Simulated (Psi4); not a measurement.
The aim was a calculation of GeS (SMILES [S]=[Ge]), singlet, at a GFN2-xTB geometry with PBE0/def2-SVP (Psi4).

The Psi4 input:
```
memory 2 GB

molecule mol {
0 1
Ge   -0.00000000   -0.00000000   -0.67834772
Ge   -0.00000000   -0.00000000   -0.67834772
S     0.00000000    0.00000000    1.35669544
}

set basis def2-svp
set reference rks

energy('pbe0')
print_variables()
```

It wrote (shortened):

```
Traceback (most recent call last):
  File "psi4", line 375, in <module>
  File "<string>", line 15, in <module>
  File "site-packages/psi4/driver/molutil.py", line 285, in geometry
  File "site-packages/qcelemental/molparse/from_string.py", line 277, in from_string
  File "site-packages/qcelemental/molparse/from_arrays.py", line 97, in from_input_arrays
  File "site-packages/qcelemental/molparse/from_arrays.py", line 352, in from_arrays
  File "site-packages/qcelemental/molparse/from_arrays.py", line 612, in validate_and_fill_geometry

qcelemental.exceptions.ValidationError: Following atoms are too close: [(0, np.int64(1), np.float64(0.0))]

Printing out the relevant lines from the Psithon --> Python processed input file:
    from psi4.driver.wrapper_database import database, db, DB_RGT, DB_RXN
    from psi4.driver.wrapper_autofrag import auto_fragments
    psi4_io = core.IOManager.shared_object()
    core.set_memory_bytes(2000000000)

--> mol = geometry("""
    0 1
    Ge   -0.00000000   -0.00000000   -0.67834772
    Ge   -0.00000000   -0.00000000   -0.67834772
    S     0.00000000    0.00000000    1.35669544
    ""","mol")

!---------------------------------------------------------------------!
!                                                                     !
!  Following atoms are too close: [(0, np.int64(1), np.float64(0.0))] !
!                                                                     !
!---------------------------------------------------------------------!
```

Q: What went wrong, and how is it mended?

A: The line of atom 1 was pasted twice. The program stops before any SCF cycle: `qcelemental.exceptions.ValidationError: Following atoms are too close: [(0, np.int64(1), np.float64(0.0))]`. Mend: delete the second copy.
```diff
 0 1
-Ge   -0.00000000   -0.00000000   -0.67834772
-Ge   -0.00000000   -0.00000000   -0.67834772
-S     0.00000000    0.00000000    1.35669544
+  Ge   -0.000000   -0.000000   -0.678348
+  S     0.000000    0.000000    1.356695
 }
```
The mended run converges to -2474.43933 Eh.
